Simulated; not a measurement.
Species: At4+. Configuration: [Hg] 6p1 (the NIST ground configuration).

Calculated with a radial shooting solver on a logarithmic mesh with Libxc functionals: non-relativistic Kohn-Sham, SCAN, spin-unpolarised, spherical densities, point nucleus; meta-GGA in the generalised Kohn-Sham scheme; relativity is left out, which matters for an element this heavy.

Energy parts (eV):
part                       energy
total                  -578752.94
kinetic                 578627.90
electron-nucleus      -1372503.01
Hartree                 225580.75
exchange-correlation    -10458.57

Orbitals (lengths in bohr, moments of r in powers of bohr; r(max) is where P^2 peaks; r(90%) holds 90 % of the orbital's charge):
orbital  occ.  eigenvalue (eV)      <r^2>   r(max)  r(90%)
1s          2        -85287.62  0.0004234  0.01182  0.0316
2s          2        -14559.28   0.006540  0.06402   0.114
2p          6        -14038.21   0.004816  0.04966   0.102
3s          2        -3576.958    0.03992   0.1739   0.273
3p          6        -3324.976    0.03664   0.1634   0.265
3d         10        -2855.889    0.02803   0.1282   0.239
4s          2        -866.5971     0.1852   0.3838   0.579
4p          6        -753.4651     0.1882   0.3819   0.588
4d         10        -545.1258     0.1927   0.3720   0.606
4f         14        -262.7577     0.1982   0.3240   0.641
5s          2        -193.4100     0.8654   0.8216    1.25
5p          6        -153.3744     0.9769   0.8569    1.33
5d         10         -86.3623      1.368   0.9560    1.61
6s          2         -51.8447      4.443    1.841    2.82
6p          1         -41.2562      5.536    2.033    3.16

The highest occupied level is 6p at -41.256 eV. For comparison, the ionisation energy in NIST's Atomic Spectra Database is 50.390 eV (semi-empirical). In exact Kohn-Sham theory the highest level is minus the ionisation energy, but local and semilocal functionals leave it too shallow, through self-interaction and a potential that decays too fast; potentials with the right tail come closer. Summed over all electrons, <r^2> = 42.52 bohr^2, which gives a Langevin (diamagnetic) susceptibility term of -33.7 x 10^-6 cm^3/mol. The density falls to 0.001 e/bohr^3 at r = 3.61 bohr. The electron density at the nucleus is 4.42e+05 e/bohr^3. Virial ratio -V/T = 2.00022.

Beside tabulated values, note that spin-unpolarised runs miss the spin-polarisation part of the exchange energy of open shells.

The calculation behind this needed 0.16 s on one thread (processor not recorded).
